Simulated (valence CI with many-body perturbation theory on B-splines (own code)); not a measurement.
# E1 transitions of Lv85+

Computed by relativistic CI+MBPT: three valence electrons over a frozen Dirac-Fock core [Ar] 3d10, radial functions for each j: 11 s, 11 p, 9 d, 7 f, 5 g, 2 h, 1 i, with the one-electron correlation potential Σ1, the two-electron term Σ2, the three-electron term Σ3, Breit, model QED; selected CI, second order for the rest (own B-spline code, finite nucleus).

No measured spectrum was set against this ion. As an estimate, large intervals hold to a few tenths of a per cent, small ones and those within an open d or f shell to about a per cent. The start configuration was taken from a lighter ion of the sequence.

Lines 201 to 250 of 260 in falling wavelength, among levels below 246.88 Ry, chosen from the strongest by gf and those to the six lowest levels. Wavelengths and rates use the calculated energies. Electric multipoles are in the length gauge, E1 and E2 with the static RPA response of the core. Weak lines are less certain than strong ones. Lines between different terms over intervals too small for the method are left out, as are lines whose strength nearly cancels. The highest levels of a list are the least certain.

Levels are named by their leading jj configuration (3d3/2^4 stands for four electrons in 3d with j = 3/2), which in mixed levels can hold well under half, so a name can repeat and another be missing. Letters in brackets count levels of one name in rising energy.

```tsv
λ vac (nm)	Upper	Lower	A (s⁻¹)	S (a.u.) with core polarisation	S without
0.8150	(4s 4p3/2 4d3/2) J=1/2 [a]	(4s 4p1/2 4p3/2) J=3/2 [a]	4.22e+13	2.26e-02	2.36e-02
0.8146	(4s 4p3/2 4d3/2) J=5/2 [a]	(4s 4p1/2 4p3/2) J=3/2 [a]	2.12e+13	3.39e-02	3.55e-02
0.8145	(4s 4p1/2 4d3/2) J=3/2 [b]	(4s 4p1/2^2) J=1/2	7.66e+13	8.17e-02	8.55e-02
0.8135	(4s 4p3/2 4d3/2) J=1/2 [b]	(4s 4p1/2 4p3/2) J=3/2 [b]	3.95e+12	2.10e-03	2.20e-03
0.8102	(4s 4d3/2^2) J=5/2	(4s 4p1/2 4d3/2) J=5/2	4.88e+13	7.69e-02	8.05e-02
0.8080	(4s 4d3/2^2) J=3/2	(4s 4p1/2 4d3/2) J=3/2 [a]	4.83e+13	5.03e-02	5.27e-02
0.8079	(4s 4p3/2 4d3/2) J=3/2 [b]	(4s 4p1/2 4p3/2) J=5/2	1.97e+11	2.05e-04	2.15e-04
0.8049	(4s 4p3/2 4d3/2) J=5/2 [b]	(4s 4p1/2 4p3/2) J=5/2	2.15e+12	3.32e-03	3.46e-03
0.8012	(4s 4d3/2^2) J=5/2	(4s 4p1/2 4d3/2) J=3/2 [a]	2.01e+12	3.06e-03	3.20e-03
0.7990	(4s 4p3/2 4d3/2) J=3/2 [b]	(4s 4p1/2 4p3/2) J=3/2 [a]	5.92e+11	5.96e-04	6.24e-04
0.7961	(4s 4p3/2 4d3/2) J=5/2 [b]	(4s 4p1/2 4p3/2) J=3/2 [a]	4.13e+10	6.17e-05	6.52e-05
0.7942	(4s 4p3/2 4d3/2) J=1/2 [b]	(4s 4p1/2 4p3/2) J=3/2 [a]	2.79e+09	1.38e-06	1.42e-06
0.7339	(4s 4p3/2 4d5/2) J=5/2 [a]	(4s 4p1/2 4p3/2) J=3/2 [b]	1.18e+11	1.38e-04	1.44e-04
0.7288	(4s 4p3/2 4d5/2) J=3/2 [a]	(4s 4p1/2 4p3/2) J=3/2 [b]	1.89e+11	1.44e-04	1.51e-04
0.7253	(4s 4p3/2 4d5/2) J=5/2 [a]	(4s 4p1/2 4p3/2) J=5/2	2.76e+11	3.12e-04	3.25e-04
0.7216	(4s 4p3/2 4d5/2) J=7/2 [a]	(4s 4p1/2 4p3/2) J=5/2	5.48e+11	8.12e-04	8.50e-04
0.7204	(4s 4p3/2 4d5/2) J=1/2	(4s 4p1/2 4p3/2) J=3/2 [b]	4.95e+11	1.83e-04	1.90e-04
0.7203	(4s 4p3/2 4d5/2) J=3/2 [a]	(4s 4p1/2 4p3/2) J=5/2	6.56e+09	4.84e-06	5.12e-06
0.7195	(4s 4p1/2 4d5/2) J=3/2	(4s 4p1/2^2) J=1/2	1.07e+12	7.85e-04	8.21e-04
0.7181	(4s 4p3/2 4d5/2) J=5/2 [a]	(4s 4p1/2 4p3/2) J=3/2 [a]	5.08e+08	5.57e-07	5.84e-07
0.7176	(4s 4p3/2 4d5/2) J=3/2 [b]	(4s 4p1/2 4p3/2) J=3/2 [b]	4.98e+08	3.63e-07	3.92e-07
0.7159	(4s 4p3/2 4d5/2) J=7/2 [b]	(4s 4p1/2 4p3/2) J=5/2	1.35e+11	1.95e-04	2.04e-04
0.7154	(4s 4p3/2 4d5/2) J=5/2 [b]	(4s 4p1/2 4p3/2) J=3/2 [b]	2.39e+11	2.59e-04	2.70e-04
0.7132	(4s 4p3/2 4d5/2) J=3/2 [a]	(4s 4p1/2 4p3/2) J=3/2 [a]	1.51e+11	1.08e-04	1.13e-04
0.7094	(4s 4p3/2 4d5/2) J=3/2 [b]	(4s 4p1/2 4p3/2) J=5/2	1.80e+11	1.27e-04	1.31e-04
0.7072	(4s 4p3/2 4d5/2) J=5/2 [b]	(4s 4p1/2 4p3/2) J=5/2	1.25e+11	1.31e-04	1.37e-04
0.7051	(4s 4p3/2 4d5/2) J=1/2	(4s 4p1/2 4p3/2) J=3/2 [a]	3.65e+09	1.26e-06	1.35e-06
0.7025	(4s 4p3/2 4d5/2) J=3/2 [b]	(4s 4p1/2 4p3/2) J=3/2 [a]	1.92e+10	1.31e-05	1.37e-05
0.7004	(4s 4p3/2 4d5/2) J=5/2 [b]	(4s 4p1/2 4p3/2) J=3/2 [a]	9.17e+10	9.33e-05	9.76e-05
0.6440	(4p1/2 4p3/2 4d3/2) J=5/2 [a]	(4s^2 4p3/2) J=3/2	1.17e+09	9.26e-07	9.74e-07
0.6425	(4p1/2 4p3/2 4d3/2) J=3/2 [a]	(4s^2 4p3/2) J=3/2	1.42e+09	7.41e-07	7.81e-07
0.6422	(4p1/2 4p3/2 4d3/2) J=1/2 [a]	(4s^2 4p3/2) J=3/2	6.34e+07	1.66e-08	1.76e-08
0.6370	(4p1/2^2 4d3/2) J=3/2	(4s^2 4p1/2) J=1/2	3.09e+10	1.57e-05	1.66e-05
0.6319	(4p1/2 4p3/2 4d3/2) J=3/2 [b]	(4s^2 4p3/2) J=3/2	3.62e+10	1.80e-05	1.91e-05
0.6315	(4p1/2 4p3/2 4d3/2) J=5/2 [b]	(4s^2 4p3/2) J=3/2	4.68e+10	3.49e-05	3.69e-05
0.6309	(4p1/2 4p3/2 4d3/2) J=1/2 [b]	(4s^2 4p3/2) J=3/2	3.85e+10	9.55e-06	1.01e-05
0.6094	(4s 4d3/2^2) J=3/2	(4s^2 4p3/2) J=3/2	7.09e+08	3.17e-07	3.25e-07
0.6056	(4s 4d3/2^2) J=5/2	(4s^2 4p3/2) J=3/2	2.42e+10	1.59e-05	1.67e-05
0.6018	(4s 4d3/2^2) J=1/2	(4s^2 4p3/2) J=3/2	5.62e+09	1.21e-06	1.28e-06
0.5777	(4p1/2 4p3/2 4d5/2) J=3/2	(4s^2 4p3/2) J=3/2	1.36e+06	5.19e-10	5.02e-10
0.5770	(4p1/2 4p3/2 4d5/2) J=5/2	(4s^2 4p3/2) J=3/2	1.27e+08	7.24e-08	7.65e-08
0.5490	(4s 4p1/2 4f5/2) J=3/2	(4s^2 4p1/2) J=1/2	1.01e+11	3.31e-05	3.46e-05
0.4752	(4p1/2 4p3/2^2) J=3/2	(4s 4p1/2^2) J=1/2	6.20e+08	1.31e-07	1.34e-07
0.4729	(4s 4p3/2^2) J=1/2	(4s^2 4p1/2) J=1/2	3.64e+10	3.80e-06	3.88e-06
0.4721	(4s 4p3/2^2) J=3/2	(4s^2 4p1/2) J=1/2	9.99e+08	2.07e-07	2.14e-07
0.4720	(4p1/2 4p3/2^2) J=1/2	(4s 4p1/2^2) J=1/2	3.37e+10	3.49e-06	3.57e-06
0.4613	(4s 4p3/2 4d3/2) J=3/2 [a]	(4s 4p1/2^2) J=1/2	1.07e+08	2.08e-08	2.33e-08
0.4612	(4s 4p3/2 4d3/2) J=1/2 [a]	(4s 4p1/2^2) J=1/2	1.57e+08	1.52e-08	1.66e-08
0.4560	(4s 4p3/2 4d3/2) J=3/2 [b]	(4s 4p1/2^2) J=1/2	3.24e+07	6.07e-09	7.36e-09
0.4544	(4s 4p3/2 4d3/2) J=1/2 [b]	(4s 4p1/2^2) J=1/2	8.52e+08	7.89e-08	7.74e-08
```

Timing: the calculation behind this took 2 min of wall time on one thread of Arm Neoverse V1. The host was shared with other jobs, which can slow a run.
